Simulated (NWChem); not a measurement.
Program: NWChem. System: C₂HCl₂, charge 1, spin multiplicity 3, at the geometry of a parent with another charge or spin, in a state set for the comparison that need not be this species' ground state. Its SCF solution wasn't tested for a lower state. Level: UMP2/def2-TZVP, 12 core orbitals frozen.

Job file:

```
start mol
memory heap 200 mb stack 900 mb global 1100 mb
charge 1
geometry units angstroms nocenter noautoz
  Cl    -2.170819    -0.060886     0.000000
  C     -0.540177     0.273895     0.000000
  C      0.552613    -0.466378     0.000000
  Cl     2.135137     0.220741     0.000000
  H      0.531980    -1.562639     0.000000
  symmetry group Cs
end
basis spherical
  * library def2-tzvp
end
scf
  uhf
  nopen 2
  maxiter 100
  thresh 1e-7
  semidirect memsize 60000000 filesize 0
  # guess.movecs holds the orbitals of an unrestricted PBE0 run
  vectors input guess.movecs output mol.movecs
end
mp2
  freeze core 12
end
task mp2 energy
```

Part of the output:

```
             Northwest Computational Chemistry Package (NWChem) 7.3.0
             --------------------------------------------------------

                                NWChem Input Module
                                -------------------

 Scaling coordinates for geometry "geometry" by  1.889725989
 (inverse scale =  0.529177249)

 Turning off AUTOSYM since
 SYMMETRY directive was detected!

                             Geometry "geometry" -> ""
                             -------------------------

 Output coordinates in angstroms (scale by  1.889725989 to convert to a.u.)

  No.       Tag          Charge          X              Y              Z
 ---- ---------------- ---------- -------------- -------------- --------------
    1 Cl                  17.0000    -2.17081900    -0.06088600     0.00000000
    2 C                    6.0000    -0.54017700     0.27389500     0.00000000
    3 C                    6.0000     0.55261300    -0.46637800     0.00000000
    4 Cl                  17.0000     2.13513700     0.22074100     0.00000000
    5 H                    1.0000     0.53198000    -1.56263900     0.00000000

 Effective nuclear repulsion energy (a.u.)     164.4086253932

            Nuclear Dipole moment (a.u.)
            ----------------------------
        X                 Y               Z
 ---------------- ---------------- ----------------
     0.0000037795    -0.0000037795     0.0000000000

      Symmetry information
      --------------------

 Group name             Cs
 Group number              2
 Group order               2
 No. of unique centers     5

      Symmetry unique atoms

     1    2    3    4    5


 Summary of "ao basis" -> "" (spherical)
 ------------------------------------------------------------------------------
       Tag                 Description            Shells   Functions and Types
 ---------------- ------------------------------  ------  ---------------------
 *                         def2-tzvp                  on all atoms

 Summary of "ao basis" -> "ao basis" (spherical)
 ------------------------------------------------------------------------------
       Tag                 Description            Shells   Functions and Types
 ---------------- ------------------------------  ------  ---------------------
 Cl                        def2-tzvp                13       37   5s5p2d1f
 C                         def2-tzvp                11       31   5s3p2d1f
 H                         def2-tzvp                 4        6   3s1p

                                 NWChem SCF Module
                                 -----------------

  ao basis        = "ao basis"
  functions       =   142
  atoms           =     5
  alpha electrons =    24
  beta  electrons =    22
  charge          =   1.00
  wavefunction    = UHF
  use symmetry    = T
  symmetry adapt  = T

 Summary of "ao basis" -> "ao basis" (spherical)
 ------------------------------------------------------------------------------
       Tag                 Description            Shells   Functions and Types
 ---------------- ------------------------------  ------  ---------------------
 Cl                        def2-tzvp                13       37   5s5p2d1f
 C                         def2-tzvp                11       31   5s3p2d1f
 H                         def2-tzvp                 4        6   3s1p

      Symmetry analysis of basis
      --------------------------

        a'         97
        a"         45

 Forming initial guess at       0.1s

   Symmetry analysis of molecular orbitals - initial alpha
   -------------------------------------------------------

  Numbering of irreducible representations:

     1 a'          2 a"

  Orbital symmetries:

     1 a'          2 a'          3 a'          4 a'          5 a'
     6 a'          7 a'          8 a"          9 a'         10 a'
    11 a"         12 a'         13 a'         14 a'         15 a'
    16 a'         17 a'         18 a'         19 a"         20 a'
    21 a"         22 a'         23 a"         24 a'         25 a"
    26 a'         27 a'         28 a'         29 a'         30 a'
    31 a"         32 a'         33 a'         34 a'

   Symmetry analysis of molecular orbitals - initial beta
   ------------------------------------------------------

  Numbering of irreducible representations:

     1 a'          2 a"

  Orbital symmetries:

     1 a'          2 a'          3 a'          4 a'          5 a'
     6 a'          7 a'          8 a"          9 a'         10 a'
    11 a"         12 a'         13 a'         14 a'         15 a'
    16 a'         17 a'         18 a'         19 a"         20 a'
    21 a"         22 a'         23 a"         24 a'         25 a"
    26 a'         27 a'         28 a'         29 a'         30 a'
    31 a'         32 a"         33 a'         34 a'

 Starting SCF solution at       0.1s

 ----------------------------------------------
         Quadratically convergent UHF

 Convergence threshold     :          1.000E-07
 Maximum no. of iterations :          100
 Integral*density screening:          1.000E-09
 ----------------------------------------------

              iter       energy          gnorm     gmax       time
             ----- ------------------- --------- --------- --------
                 1     -994.9142849345  9.23D-01  2.51D-01      2.3
                 2     -994.9422222842  1.35D-01  1.91D-02      2.5
                 3     -994.9483972972  1.25D-02  3.91D-03      3.4
                 4     -994.9484845827  2.58D-04  5.12D-05      4.9
                 5     -994.9484846211  1.40D-07  4.73D-08      7.2
[...]
   Bfn.  Coefficient  Atom+Function         Bfn.  Coefficient  Atom+Function
  ----- ------------  ---------------      ----- ------------  ---------------
   116      0.438068  4 Cl pz                17     -0.297840  1 Cl pz
   119      0.242098  4 Cl pz               113      0.194732  4 Cl pz
    20     -0.163635  1 Cl pz               107     -0.156826  4 Cl pz

 Vector   23  Occ=0.000000D+00  E=-2.797656D-01  Symmetry=a"
              MO Center=  2.1D-01, -1.1D-01,  1.9D-14, r^2= 2.9D+00
   Bfn.  Coefficient  Atom+Function         Bfn.  Coefficient  Atom+Function
  ----- ------------  ---------------      ----- ------------  ---------------
    79      0.263914  3 C  pz                76      0.254994  3 C  pz
   119     -0.253710  4 Cl pz                82      0.243264  3 C  pz
   116     -0.227764  4 Cl pz                45      0.208305  2 C  pz
    48      0.206906  2 C  pz                20     -0.190069  1 Cl pz
    17     -0.184111  1 Cl pz                51      0.155131  2 C  pz

 Vector   24  Occ=0.000000D+00  E=-1.759660D-01  Symmetry=a'
              MO Center= -4.6D-01,  4.3D-01, -1.3D-14, r^2= 2.7D+00
   Bfn.  Coefficient  Atom+Function         Bfn.  Coefficient  Atom+Function
  ----- ------------  ---------------      ----- ------------  ---------------
    42      0.462813  2 C  s                 50      0.363475  2 C  py
   139      0.343089  5 H  s                 19     -0.286605  1 Cl py
    44      0.285442  2 C  py                47      0.269521  2 C  py
   104     -0.222665  4 Cl s                117      0.183221  4 Cl px
    16     -0.176723  1 Cl py                 5     -0.172174  1 Cl s

 Vector   25  Occ=0.000000D+00  E=-5.218813D-02  Symmetry=a"
              MO Center= -1.6D-01, -4.9D-02, -3.2D-13, r^2= 3.6D+00
   Bfn.  Coefficient  Atom+Function         Bfn.  Coefficient  Atom+Function
  ----- ------------  ---------------      ----- ------------  ---------------
    51      0.892250  2 C  pz                82     -0.840810  3 C  pz
    20     -0.387267  1 Cl pz               119      0.308542  4 Cl pz
    45      0.264488  2 C  pz                48      0.259353  2 C  pz
    76     -0.222430  3 C  pz                79     -0.220433  3 C  pz

 center of mass
 --------------
 x =  -0.01119327 y =   0.03394070 z =   0.00000000

 moments of inertia (a.u.)
 ------------------
          27.762128782152         -55.020571439829           0.000000000000
         -55.020571439829        1184.355741704355           0.000000000000
           0.000000000000           0.000000000000        1212.117870486507

  Mulliken analysis of the total density
  --------------------------------------

    Atom       Charge   Shell Charges
 -----------   ------   -------------------------------------------------------
    1 Cl  17    16.75   2.01  0.45  1.51  1.13  0.81  4.18  1.69  1.05  2.74  1.09  0.02  0.05  0.01
    2 C    6     5.80   0.86  1.12  0.54  0.63  0.05  1.11  1.23  0.12  0.02  0.11  0.01
    3 C    6     5.92   0.86  1.12  0.53  0.60  0.06  1.15  1.29  0.16  0.03  0.13  0.01
    4 Cl  17    16.79   2.01  0.45  1.51  1.13  0.82  4.18  1.69  1.05  2.75  1.12  0.02  0.05  0.01
    5 H    1     0.74   0.25  0.43  0.03  0.02

  Mulliken analysis of the alpha density
  --------------------------------------

    Atom       Charge   Shell Charges
 -----------   ------   -------------------------------------------------------
    1 Cl  17     8.46   1.01  0.22  0.76  0.57  0.40  2.09  0.84  0.55  1.42  0.54  0.01  0.03  0.00
    2 C    6     3.57   0.43  0.56  0.31  0.36  0.04  0.81  0.89  0.09  0.01  0.06  0.00
    3 C    6     3.11   0.43  0.56  0.27  0.30  0.02  0.64  0.72  0.08  0.02  0.08  0.01
    4 Cl  17     8.48   1.01  0.22  0.76  0.57  0.41  2.09  0.84  0.55  1.43  0.56  0.01  0.02  0.00
    5 H    1     0.38   0.13  0.22  0.02  0.01

   Mulliken analysis of the beta density
   -------------------------------------

    Atom       Charge   Shell Charges
 -----------   ------   -------------------------------------------------------
    1 Cl  17     8.30   1.01  0.22  0.76  0.56  0.41  2.09  0.85  0.50  1.32  0.55  0.01  0.03  0.00
    2 C    6     2.23   0.43  0.56  0.22  0.26  0.00  0.30  0.34  0.03  0.01  0.05  0.01
    3 C    6     2.81   0.43  0.56  0.26  0.30  0.04  0.51  0.57  0.08  0.01  0.05  0.00
    4 Cl  17     8.31   1.01  0.22  0.76  0.56  0.41  2.09  0.85  0.50  1.32  0.56  0.01  0.02  0.00
    5 H    1     0.36   0.12  0.21  0.01  0.01

   Mulliken analysis of the spin density
   -------------------------------------

    Atom       Charge   Shell Charges
 -----------   ------   -------------------------------------------------------
    1 Cl  17     0.16   0.00  0.00 -0.00  0.01 -0.01  0.01 -0.01  0.05  0.10 -0.00  0.00  0.00  0.00
    2 C    6     1.35   0.00 -0.01  0.09  0.10  0.04  0.51  0.55  0.05  0.00  0.01 -0.00
    3 C    6     0.30  -0.00 -0.00  0.01  0.01 -0.02  0.13  0.14  0.00  0.01  0.03  0.00
    4 Cl  17     0.17   0.00  0.00 -0.00  0.01 -0.00  0.01 -0.01  0.05  0.11  0.00 -0.00 -0.00 -0.00
    5 H    1     0.03   0.01  0.01  0.01  0.00

       Multipole analysis of the density wrt the origin
       ------------------------------------------------

     L   x y z        total         alpha         beta         nuclear
     -   - - -        -----         -----         ----         -------
     0   0 0 0      1.000000    -24.000000    -22.000000     47.000000

     1   1 0 0     -0.040455      0.471147     -0.511605      0.000004
     1   0 1 0     -0.541344     -0.722442      0.181103     -0.000004
     1   0 0 1      0.000000      0.000000      0.000000      0.000000

     2   2 0 0    -14.107589   -300.330574   -290.423710    576.646695
     2   1 1 0      0.314551    -12.116349    -12.544689     24.975589
     2   1 0 1     -0.000000      0.000000     -0.000000      0.000000
     2   0 2 0    -23.114768    -22.393270    -18.892412     18.170914
     2   0 1 1     -0.000000      0.000000     -0.000000      0.000000
     2   0 0 2    -24.889285    -13.647148    -11.242137      0.000000

                   NWChem MP2 Semi-direct Energy/Gradient Module
                   ---------------------------------------------

  Basis functions       =    142
  Molecular orbitals    =    142
  Frozen core           =     12
  Frozen virtuals       =      0
  Active alpha occupied =     12
  Active beta occupied  =     10
  Active alpha virtual  =    118
  Active beta virtual   =    120
  Use MO symmetry       = T
  Use skeleton AO sym   = T

  AO/Fock/Back tols     =   1.0D-09  1.0D-09  1.0D-09

 GA uses MA = F    GA memory limited = T

 Available:
  local mem=  1.26D+08
 global mem=  1.44D+08
 local disk=  0.00D+00
  mp2_memr nvloc                   118
  nvloc new                   118
   1 passes of  12:        5242880                     111906                  46175737.
   1 passes of  12: M    126148802           G      144138872           F     120905922.

 Semi-direct pass number   1 of   1  for UHF alpha       at        8.4s
  vrange nnbf                  9584
  mp2_eaftype                   176  avail_ma_in_mb                  1099
 EAF : mp2_eaftype filesize         176   23087868.
  mp2_eaf for mointskh                    176
Node 0 wrote    108.6 Mb in      0.1 s     Agg I/O rate:  1344.3 Mb/s
 Done moints_semi at       13.7s
  mp2_eaftype                   176  avail_ma_in_mb                   923
 EAF : mp2_eaftype filesize         176   23087868.
  mp2_eaf for kh                   176
 Done maket at       14.0s
 Done multipass loop at       14.0s

 GA uses MA = F    GA memory limited = T

 Available:
  local mem=  1.26D+08
 global mem=  1.44D+08
 local disk=  0.00D+00
  mp2_memr nvloc                   120
  nvloc new                   120
   1 passes of  10:        5242880                     101110                  39137247.
   1 passes of  10: M    126148802           G      144138872           F     120905922.

 Semi-direct pass number   1 of   1  for UHF beta        at       14.0s
  vrange nnbf                  9584
  mp2_eaftype                   149  avail_ma_in_mb                  1099
 EAF : mp2_eaftype filesize         149   19568624.
  mp2_eaf for mointskh                    149
Node 0 wrote     92.0 Mb in      0.1 s     Agg I/O rate:  1408.4 Mb/s
 Done moints_semi at       19.2s
  mp2_eaftype                   149  avail_ma_in_mb                   950
 EAF : mp2_eaftype filesize         149   19568624.
  mp2_eaf for kh                   149
 Done maket at       19.4s
 Done multipass loop at       19.4s

          -------------------------------------------
          SCF energy                -994.948484621136
          Correlation energy          -0.611890777926
          Singlet pairs                0.000000000000
          Triplet pairs                0.000000000000
          Total MP2 energy          -995.560375399062
          -------------------------------------------

          ---------------------------------------------------
                    Spin Component Scaled (SCS) MP2
          Same spin pairs                     -0.158590861901
          Same spin scaling factor             0.333333333333
          Opposite spin pairs                 -0.453299916025
          Opposite spin scaling fact.          1.200000000000
          SCS-MP2 correlation energy          -0.596823519864
          Total SCS-MP2 energy              -995.545308141000
          ---------------------------------------------------

 -----------------------
 Performance information
 -----------------------

 Timer overhead =  9.60D-08 seconds/call

               Nr. of calls         CPU time (s)                 Wall time (s)                GFlops
             ---------------    -------------------     ------------------------------   -------------------
Name         Min   Avg   Max    Min     Avg     Max     Min     Avg     Max   Mx/calls   Min     Max     Sum
mp2: moin     2     2     2    10.     10.     10.      10.     10.     10.     5.2      0.0     0.0     0.0
mp2: make     2     2     2   0.50    0.50    0.50     0.50    0.50    0.50    0.25      0.0     0.0     0.0
mp2: tota     1     1     1    11.     11.     11.      11.     11.     11.     11.      0.0     0.0     0.0

 The average no. of pstat calls per process was 5.00D+00
 with a timing overhead of 4.80D-07s

 Task  times  cpu:       19.4s     wall:       19.4s

 Total times  cpu:       19.4s     wall:       19.4s
```
